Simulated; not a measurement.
Match the barriers

Saddle point of C$_{2}$H$_{11}$NOSi$_{2}$, closed shell (C₂H₁₁NOSi₂ (CN[SiH]([SiH3])OC) → CH₆OSi₂ ([SiH3][SiH]1[CH2][O]1) + CH₅N ([CH3][NH2]) (still joined by a long Si–N bond); bonds formed: Si1–C5, N2–H6; bonds broken: C5–H6; bonds weakened to dative contacts: Si1–N2), PBE0-D4/def2-TZVP structure:

```xyz
17
angstrom
Si -0.1567 0.9602 -0.2020
N 0.6118 -0.6438 -0.8181
C 0.4877 -1.8441 0.0105
O 0.4993 1.4347 1.2030
C 1.8118 1.3625 0.4605
H 1.5263 -0.0208 -0.6028
H -0.1447 1.8303 -1.4079
Si -2.4052 0.3513 0.2067
H 0.4741 -0.8264 -1.8065
H 1.1857 -2.6142 -0.3199
H 0.7214 -1.5767 1.0419
H -0.5281 -2.2405 -0.0212
H 2.5118 0.8226 1.1066
H 2.1825 2.3805 0.3203
H -2.5503 -0.6626 1.2909
H -2.9950 -0.2482 -1.0298
H -3.2322 1.5352 0.5680
```

Computed with an electronic-structure code (basis: def2-TZVPP, with def2-QZVPP for the basis limit); correlated methods freeze the cores. Extrapolation: Hartree–Fock as exp(−7.88 √X), correlation as X^−2.97. Four methods, as single points on the PBE0-D4 structures, gave these electronic barriers from the start structure: 256.9, 274.4, 318.7, 364.2 kJ/mol.

Q: The methods were, in alphabetical order, BHLYP-D4, HF, PBE-D4, r2SCAN-D4. Which gave which? (Judge from chemistry; the calculation decides.)

A: The calculation gives: PBE-D4 256.9; r2SCAN-D4 274.4; BHLYP-D4 318.7; HF 364.2 kJ/mol. For comparison, CCSD(T) at an estimated basis limit (MP2 extrapolated from triple and quadruple zeta, plus CCSD(T) − MP2 in triple zeta) gives 290.5 kJ/mol.

No T1 diagnostic of these runs exceeds 0.014.

Labels in which every atom is bracketed show which atoms are joined, not bond orders.

For scale, one of the runs: CCSD(T)/def2-TZVPP, 362 basis functions (an equivalent command: `dft run in.yaml --threads 3 --backend cuda`). Hardware: 3 CPU threads and a share of one NVIDIA H100, shared host. Wall time 19 s; peak host memory 0.86 GiB.
